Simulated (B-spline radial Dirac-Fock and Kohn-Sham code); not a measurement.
## Total and shell-resolved photoionisation of I⁵²⁺

System: iodine as I⁵²⁺ in the configuration 1s1.

Input file task.json (cfg lists n, l and occupation; rrms is the nuclear radius in fm):

```json
{"items": [{
  "Z": 53,
  "q": 52,
  "cfg": [[1, 0, 1]],
  "A": 127,
  "rrms": 4.75,
  "do": ["binding", "quiet", "photo"],
  "hv": [21.22, 150, 198.0, 200, 351.0, 400, 1486.9, 2000, 30000, 34600.0, 40000, 41200.0, 45300.0, 105000.0, 131000.0, 158000.0]
}]}
```

Run with: `python xray_run.py task.json out`

Calculated with a radial B-spline solver, using relativistic photoionisation of the one electron in the potential of the finite nucleus, all multipoles.

Computed thresholds (eV): K 39721.6.

| photon energy (eV) | total (b) | K (%) |
| --- | --- | --- |
| 40000 | 1984 | 100.0 |
| 41200 | 1836 | 100.0 |
| 45300 | 1427 | 100.0 |
| 105000 | 139.4 | 100.0 |
| 131000 | 74.17 | 100.0 |
| 158000 | 43.38 | 100.0 |

Q: With what power of the photon energy does the total fall between 131000 and 158000 eV?

A: As E^-2.86. The non-relativistic Born limit for an s electron far above threshold is E^-3.5; near threshold and at relativistic energies the fall is slower.
